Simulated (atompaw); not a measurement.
Sr: PAW (atompaw) pseudisation with PBEsol, scalar-relativistic reference atom.

strontium, PAW, made with atompaw 4.2.0.5 (PBEsol, scalar-relativistic). Core [Ar] 3d10, reference 4s2 4p6 4d0 5s1.5 5p0 (charge +0.5). Waves: 4s (bound): rc 2.10 bohr; 5s (bound): rc 3.00 bohr; 4p (bound): rc 2.25 bohr; 5p (bound, empty): rc 3.00 bohr; 4d (bound, empty): rc 3.00 bohr; 4d channel at 0.2 Ry: rc 3.00 bohr. Local part: vpsmatchnc scheme with l = 3 at 0.5 Ry, radius 2.80 bohr. Core correction: smooth core density matched at 2.65 bohr. Augmentation charge: sinc compensation charge, radius 2.40 bohr; PAW radius 3.00 bohr; waves and projectors: custom rrkj gramschmidtortho.

All-electron outer shells of the reference configuration (PBEsol, scalar-relativistic, ld1.x):

| shell | level (eV) | outermost node (bohr) | outermost maximum (bohr) |
| --- | --- | --- | --- |
| 3d | -131.06 | – | 0.38 |
| 4s | -43.89 | 0.59 | 1.19 |
| 4p | -25.81 | 0.61 | 1.33 |
| 5s | -5.87 | 1.64 | 3.58 |
| 4d | -3.90 | 0.65 | 2.06 |
| 5p | -3.26 | 1.94 | 4.54 |

Q: Does the generator finish with these settings?

A: No. atompaw 4.2.0.5 stopped with "atompaw: The overlap operator has at least one negative eigenvalue!": the overlap operator built from these waves and projectors is not positive definite.

Run time: the atompaw run behind this lasted 3.9 s of wall time on one thread of Intel Xeon 6975P-C. Command: `atompaw < Sr.input > Sr.log`. The host was shared with other jobs, which can slow a run.
